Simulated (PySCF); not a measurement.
# Finite-field polarisability of Mg(2+) (magnesium, charge +2)

[Ne], closed-shell 1S. Computed with PySCF 2.14 in dyall-acv3z, with scalar relativity by spin-free X2C-1e. Frozen: 1s2. Energy changes in a uniform field (μhartree):

| axis | F (au) | HF | MP2 | CCSD | CCSD(T) |
| --- | --- | --- | --- | --- | --- |
| x | 0.021 | -103.565 | -107.558 | -107.082 | -107.348 |
| x | 0.042 | -414.311 | -430.291 | -428.384 | -429.450 |

(1) Derive α along x at CCSD(T) from the two fields.

(2) And the mean polarisability at each level?

## Answers

(1) With ΔE = −αF²/2 − γF⁴/24, α = −(16 ΔE(F) − ΔE(2F))/(6F²) = 0.4868 bohr³.

(2) HF 0.4697, MP2 0.4878, CCSD 0.4856, CCSD(T) 0.4868 bohr³.
